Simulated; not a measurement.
Computed with an electronic-structure code on PBE0-D4/def2-TZVP structures; ΔE is electronic, products minus reactants. CCSD(T)/CBS is the MP2 limit (def2-TZVPP, def2-QZVPP) plus CCSD(T) − MP2 in def2-TZVPP, frozen cores. This one scheme is used for every species. DFT in def2-TZVPP. B3LYP here is the variant with VWN-RPA as its local correlation; programs differ in this. One conformer a species, not always the lowest.

Reaction (redistribution): `OB(O)S` + `CO[SiH](N)Cl` → `COB(O)S` + `N[SiH](O)Cl`

```json
{"level": "PBE-D4", "ΔE (kcal/mol)": "-2.5", "difference from CCSD(T)/CBS": "0.2"}
{"level": "ωB97M-V", "ΔE (kcal/mol)": "-2.4", "difference from CCSD(T)/CBS": "0.3"}
{"level": "PBE0", "ΔE (kcal/mol)": "-2.4", "difference from CCSD(T)/CBS": "0.3"}
{"level": "B3LYP", "ΔE (kcal/mol)": "-2.2", "difference from CCSD(T)/CBS": "0.5"}
{"level": "HF/def2-TZVPP", "ΔE (kcal/mol)": "-1.8", "difference from CCSD(T)/CBS": "0.9"}
{"level": "MP2/def2-TZVPP", "ΔE (kcal/mol)": "-2.8", "difference from CCSD(T)/CBS": "-0.1"}
{"level": "SCS-MP2/def2-TZVPP", "ΔE (kcal/mol)": "-2.6", "difference from CCSD(T)/CBS": "0.1"}
{"level": "CCSD/def2-TZVPP", "ΔE (kcal/mol)": "-2.4", "difference from CCSD(T)/CBS": "0.3"}
{"level": "MP2/def2-QZVPP", "ΔE (kcal/mol)": "-2.8", "difference from CCSD(T)/CBS": "-0.1"}
{"level": "SCS-MP2/def2-QZVPP", "ΔE (kcal/mol)": "-2.6", "difference from CCSD(T)/CBS": "0.1"}
{"level": "CCSD(T)/CBS", "ΔE (kcal/mol)": "-2.7", "difference from CCSD(T)/CBS": "0"}
```

Largest T1 diagnostic among the species: 0.012.

In def2-TZVPP, CCSD(T) changes the Hartree–Fock value by −0.8 kcal/mol (the triples alone add −0.1 kcal/mol) and MP2 changes it by −1.0 kcal/mol.

CCSD(T)/CBS has its own doubt, a few kJ/mol and more with outer-core shells, so smaller differences from it don't rank the levels.

Wall-clock times of runs on species here (7 to 11 atoms): PBE-D4/def2-TZVPP single point (4 runs), 2.4 to 3.4 s each on 2 to 4 threads; wB97M-V/def2-TZVPP single point (4 runs), 11 to 18 s each on 2 to 4 threads; CCSD(T)/def2-QZVPP single point, 25 s on one NVIDIA H100 GPU, with 2 threads; PBE0-D4/def2-TZVP vibrational analysis (3 runs), 88 s to 2.7 min each on 2 to 4 threads. They ran on AMD EPYC 7R13 or Arm Neoverse V1 (where recorded). Some hosts and some GPUs were shared, so the times are rough. The program was a development build.
